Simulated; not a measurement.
`CO[Si](Cl)(Cl)[SeH]` + `C=CN=C` → `C=C/N=C\[SeH]` + `CO[SiH](Cl)Cl`  (formal exchange of groups at the Se–Si bond)

Isolated molecules relaxed with PBE0-D4/def2-TZVP; ΔE leaves out vibrations. CCSD(T)/CBS adds triple-zeta CCSD(T) − MP2 to the extrapolated MP2 energy (def2 sets, frozen cores). Functionals use def2-TZVPP. B3LYP here is the variant with VWN-RPA as its local correlation; programs differ in this. For Se outer-core shells are correlated without core-valence functions, which leaves a few kJ/mol of doubt a bond. Scalar relativity is left out up to krypton. One conformer a species, not always the lowest.

| level | ΔE (kJ/mol) |
| --- | --- |
| ωB97M-V | 81.9 |
| PBE | 69.0 |
| B3LYP | 73.6 |
| HF/def2-TZVPP | 90.0 |
| CCSD/def2-TZVPP | 80.3 |
| SCS-MP2/def2-QZVPP | 78.2 |
| HF/CBS(def2) | 89.2 |
| CCSD/CBS(def2) | 85.9 |

**Question.** What does CCSD(T)/CBS give? (Estimate.)

**Answer.** Computed: +83.2 kJ/mol. The listed levels differ from it by -1.3, -14.2, -9.6, 6.8, -2.9, -5.0, 6.0, 2.7 kJ/mol.

Largest T1 diagnostic among the species: 0.013.

In def2-TZVPP, CCSD(T) changes the Hartree–Fock value by −12.4 kJ/mol (the triples alone add −2.7 kJ/mol) and MP2 changes it by −13.5 kJ/mol. From PBE to PBE0 (25 % exact exchange), in def2-TZVPP and without D4, ΔE moves by +9.1 kJ/mol.

CCSD(T)/CBS has its own doubt, a few kJ/mol and more with outer-core shells, so smaller differences from it don't rank the levels.

Wall times of runs on species here (9 to 10 atoms): PBE0-D4/def2-TZVPP single point (4 runs), 1.9 to 5.5 s each on 2 to 4 threads, plus one NVIDIA H100 GPU for one of the runs; PBE0-D4/def2-TZVP vibrational analysis (2 runs), 78 s to 2.3 min each on 2 to 4 threads. They ran on various AMD EPYC and Arm Neoverse processors. The hosts and some GPUs were shared, and the program was a development build.
